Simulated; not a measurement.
Input file for Ga2(mu-NH2)2(Me)4 (C4H16Ga2N2), SMILES [CH3][Ga]([CH3])[NH2].[CH3][Ga]([CH3])[NH2] (of the two monomers; the molecule is their bridged dimer), neutral, multiplicity 1, CAM-B3LYP/def2-SVPD. Coordinates come from a B3LYP-D3(BJ)/def2-SVP optimisation. The isomer is the one that the SMILES or the coordinates give; other isomers of the formula were not compared. One conformer was computed; it need not be the lowest.

Input:
```yaml
crystal:
  periodic: [false, false, false]
  atoms:
    - {symbol: Ga, position_ang: [0.00000000, 0.00000000, 1.48861574]}
    - {symbol: Ga, position_ang: [-0.00000000, -0.00000000, -1.48861574]}
    - {symbol: N, position_ang: [1.39597247, 0.00000000, -0.00000000]}
    - {symbol: H, position_ang: [2.00704240, -0.81808984, -0.00000000]}
    - {symbol: H, position_ang: [2.00704240, 0.81808984, -0.00000000]}
    - {symbol: C, position_ang: [-0.00000000, 1.78431919, 2.36309344]}
    - {symbol: H, position_ang: [-0.88836173, 1.92039692, 3.00143830]}
    - {symbol: H, position_ang: [-0.00000000, 2.59076728, 1.61071865]}
    - {symbol: H, position_ang: [0.88836173, 1.92039692, 3.00143830]}
    - {symbol: C, position_ang: [-0.00000000, -1.78431919, 2.36309344]}
    - {symbol: H, position_ang: [-0.88836173, -1.92039692, 3.00143830]}
    - {symbol: H, position_ang: [0.88836174, -1.92039692, 3.00143830]}
    - {symbol: H, position_ang: [0.00000000, -2.59076728, 1.61071865]}
    - {symbol: N, position_ang: [-1.39597247, -0.00000000, 0.00000000]}
    - {symbol: H, position_ang: [-2.00704240, -0.81808984, 0.00000000]}
    - {symbol: H, position_ang: [-2.00704240, 0.81808984, 0.00000000]}
    - {symbol: C, position_ang: [0.00000000, 1.78431919, -2.36309344]}
    - {symbol: H, position_ang: [-0.88836174, 1.92039692, -3.00143830]}
    - {symbol: H, position_ang: [0.88836173, 1.92039692, -3.00143830]}
    - {symbol: H, position_ang: [-0.00000000, 2.59076728, -1.61071865]}
    - {symbol: C, position_ang: [0.00000000, -1.78431919, -2.36309344]}
    - {symbol: H, position_ang: [-0.88836173, -1.92039692, -3.00143830]}
    - {symbol: H, position_ang: [0.00000000, -2.59076728, -1.61071865]}
    - {symbol: H, position_ang: [0.88836173, -1.92039692, -3.00143830]}
basis:
  gaussian:
    orbitals: def2-SVPD
hamiltonian:
  xc: {name: CAM-B3LYP}
```

Output:

```
WARN dft: RAYON_NUM_THREADS=2 ignored (pool sized by the plan → 2); use --threads N
Functional definition: CAM-B3LYP
integrals: 0.75 GiB planned
2940 factors; their error is unknown
integrals: 0.76 GiB planned
1104 factors; integrals over basis functions are off by at most 2.8e-6 eV
mean field: 4.13 GiB planned
mean field evaluation 1: about -112113.4516 eV, gradient 9.7e1 eV
mean field evaluation 2: about -112112.4164 eV, gradient 1.0e2 eV
mean field evaluation 4: about -112132.6164 eV, gradient 2.6e0 eV
mean field evaluation 8: about -112132.6442 eV, gradient 5.9e-2 eV
mean field evaluation 16: about -112132.8972 eV, gradient 1.4e-5 eV
mean field -112132.89723775 eV, -4120.8079670797 hartree, gradient 9.9e-6 eV, S^2 0.000000; 0 other end points of the search recorded, 0 dependent functions left out
reference -112132.89745588 eV, -4120.8079750957 hartree; 58, 58 occupied and 266, 266 virtual orbitals, 2940 factors
Total energy: -112132.89745588 eV, -4120.8079750957 hartree
```

Self-consistency was reached.

Cost: about 50 core-seconds (a rough figure).
